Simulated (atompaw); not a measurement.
PBE PAW (atompaw) dataset for gallium (Ga), scalar-relativistic all-electron reference.

gallium (Ga), PAW, made with atompaw 4.2.0.5 (PBE, scalar-relativistic). Core [Ar] 3d10, reference 4s2 4p1. Waves: 4s (bound): rc 3.00 bohr; 4s channel at 3.35 Ry: rc 3.00 bohr; 4p (bound): rc 3.00 bohr; 4p channel at 0.55 Ry: rc 3.00 bohr. Local part: bessel scheme, radius 2.75 bohr. Core correction: smooth core density matched at 2.20 bohr. Augmentation charge: gaussian compensation charge, radius 2.75 bohr; PAW radius 3.00 bohr; waves and projectors: custom rrkj vanderbiltortho.

All-electron outer shells of the reference configuration (PBE, scalar-relativistic, ld1.x):

```tsv
shell	level (eV)	outermost node (bohr)	outermost maximum (bohr)
3p	-98.86	0.24	0.56
3d	-19.15	–	0.53
4s	-8.95	0.81	1.90
4p	-2.58	0.87	2.53
```

(1) Does the generator finish with these settings?

## Answers

(1) No. atompaw 4.2.0.5 stopped with "atompaw: The overlap operator has at least one negative eigenvalue!": the overlap operator built from these waves and projectors is not positive definite.

Cost: the atompaw run behind this lasted 10 s of wall time on one thread (processor not recorded).
